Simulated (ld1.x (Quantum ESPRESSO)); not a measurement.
# Pseudopotential generation for Es: ultrasoft, BLYP, scalar-relativistic.

```json
{
 "Element": "Es (Z = 99)",
 "Generator": "ld1.x (Quantum ESPRESSO) 7.5",
 "Type": "ultrasoft",
 "Functional": "BLYP",
 "Relativity": "scalar-relativistic",
 "Frozen core": "[Xe] 4f14 5d10",
 "Valence charge": "21",
 "Reference configuration": "5f11 6s2 6p6 6d0 7s1.75 7p0.25",
 "Partial waves": "6s (bound): rcut 1.65, rcutus 1.85 bohr; 7s (bound): rcut 1.65, rcutus 1.85 bohr; 6p (bound): rcut 2.30, rcutus 2.90 bohr; 7p (bound): rcut 2.30, rcutus 2.90 bohr; 6d (bound, empty): rcut 3.15, rcutus 3.30 bohr; 6d channel at 0.35 Ry: rcut 3.15, rcutus 3.30 bohr; 5f (bound): rcut 1.40, rcutus 1.60 bohr; 5f channel at 3.95 Ry: rcut 1.40, rcutus 1.60 bohr",
 "Local potential": "all-electron potential smoothed inside 2.70 bohr (lloc = -2)",
 "Core correction": "Bessel-smoothed model core inside 1.10 bohr",
 "Augmentation charge": "built from norm-conserving waves at rcut, not smoothed further"
}
```

All-electron outer shells of the reference configuration (BLYP, scalar-relativistic, ld1.x):

```
shell  level (eV)  outermost node (bohr)  outermost maximum (bohr)
   5p     -272.38                   0.36                      0.62
   5d     -131.71                   0.38                      0.69
   6s      -58.48                   0.67                      1.17
   6p      -24.83                   0.77                      1.43
   5f       -4.79                   0.38                      0.84
   7s       -4.26                   1.53                      3.17
   7p       -1.00                   2.02                      5.10
   6d       -0.88                   0.93                      2.41
```

(1) Does this generation succeed?

Results:

(1) No. ld1.x (Quantum ESPRESSO) 7.5 stopped with "chargeps: negative rho": the pseudo-density turned negative during the self-consistent test, most likely because a state had been found with a wrong node count and its wave set to zero before. Before that it printed "Warning: n=4, l=3 expected 0 nodes, found 1".

Timing: the calculation behind this lasted 0.95 s of wall time on one thread (processor not recorded).
